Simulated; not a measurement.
One change: `C=C([SiH3])[SiH3]` becomes `C=C(F)[SiH3]`.

PBE0-D4/def2-TZVP geometries, multiplicity 1.

```tsv
property	`C=C([SiH3])[SiH3]`
LUMO energy (B3LYP/def2-TZVPP) / eV	-1.11
LUMO energy (PBE/def2-TZVPP) / eV	-1.92
size of the dipole moment (PBE/def2-TZVPP) / D	0.81
LUMO energy (ωB97M-V/def2-TZVPP) / eV	1.19
HOMO energy (ωB97M-V/def2-TZVPP) / eV	-10.34
HOMO–LUMO gap (ωB97M-V/def2-TZVPP) / eV	11.53
```

Task: Give the same properties after the change, and the shifts. (Best estimate.)

Result: Computed: 
```tsv
property	`C=C(F)[SiH3]`	shift
LUMO energy (B3LYP/def2-TZVPP) / eV	-0.64	0.47
LUMO energy (PBE/def2-TZVPP) / eV	-1.40	0.52
size of the dipole moment (PBE/def2-TZVPP) / D	1.17	0.36
LUMO energy (ωB97M-V/def2-TZVPP) / eV	1.70	0.51
HOMO energy (ωB97M-V/def2-TZVPP) / eV	-10.07	0.27
HOMO–LUMO gap (ωB97M-V/def2-TZVPP) / eV	11.77	0.24
```

With PBE0 the HOMO rises by 0.32 eV and the LUMO rises by 0.50 eV, so the gap widens by about 0.18 eV. PBE moves the HOMO by 0.44 eV and ωB97M-V by 0.27 eV. Dipoles are sizes alone; their direction can turn.

B3LYP here is the variant with VWN-RPA as its local correlation; programs differ in this.

Positive LUMOs are unbound, so they and the gaps depend on the basis.

Wall times of runs on species here (9 to 12 atoms): PBE0-D4/def2-TZVPP single point (2 runs), 2.3 to 2.7 s each on 2 to 4 threads; B97M-V/def2-TZVPP single point, 7.5 s on 2 threads; PBE0-D4/def2-TZVP relaxation (2 runs), 15 to 22 s each on 2 to 4 threads; PBE0-D4/def2-TZVP vibrational analysis, 94 s on 2 threads. The processor was Arm Neoverse V2. The hosts were shared, and the program was a development build.
